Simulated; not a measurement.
Species: the polonium ion Po66+. Configuration: [Ar]. All-electron calculation, scalar-relativistic Kohn-Sham, r2SCAN, spin-polarised, spherical densities, finite nucleus; meta-GGA in the generalised Kohn-Sham scheme; Fermi nuclear charge, rms radius 5.5628 fm. Program: a radial shooting solver on a logarithmic mesh with Libxc functionals.

Radial electron density D(r) = 4 pi r^2 rho(r):

```
   r/bohr * D(r) (the largest magnitude, 148, reaches the edge; | marks zero)
0.0005973 | *
0.0006627 |  *
0.0007413 |  *
0.0008225 |   *
  0.00092 |    *
 0.001021 |    *
 0.001142 |     *
 0.001267 |      *
 0.001406 |       *
 0.001572 |         *
 0.001745 |          *
 0.001952 |            *
 0.002165 |             *
 0.002422 |               *
 0.002688 |                 *
 0.002982 |                    *
 0.003336 |                      *
 0.003701 |                         *
  0.00414 |                            *
 0.004593 |                              *
 0.005138 |                                 *
 0.005701 |                                   *
 0.006326 |                                      *
 0.007075 |                                        *
 0.007851 |                                         *
 0.008781 |                                          *
 0.009744 |                                           *
   0.0109 |                                           *
  0.01209 |                                          *
  0.01342 |                                         *
  0.01501 |                                        *
  0.01665 |                                       *
  0.01863 |                                      *
  0.02067 |                                      *
  0.02312 |                                      *
  0.02565 |                                        *
  0.02846 |                                           *
  0.03184 |                                              *
  0.03533 |                                                  *
  0.03951 |                                                     *
  0.04384 |                                                      *
  0.04904 |                                                     *
  0.05441 |                                                  *
  0.06038 |                                            *
  0.06753 |                                     *
  0.07494 |                              *
  0.08382 |                        *
    0.093 |                     *
    0.104 |                    *
   0.1154 |                     *
   0.1281 |                       *
   0.1433 |                        *
    0.159 |                       *
   0.1778 |                   *
   0.1973 |              *
   0.2207 |         *
   0.2448 |     *
   0.2717 |  *
   0.3039 |*
   0.3372 *
   0.3771 *
   0.4185 *
   0.4681 *
   0.5194 *
```

D(r) has 3 maxima, at r = 0.0101, 0.0446, 0.142 bohr, and minima at 0.0202, 0.102 bohr, inside which lie 1.89, 10.40 electrons.

Timing: the calculation behind this took 0.12 s on one thread (processor not recorded).
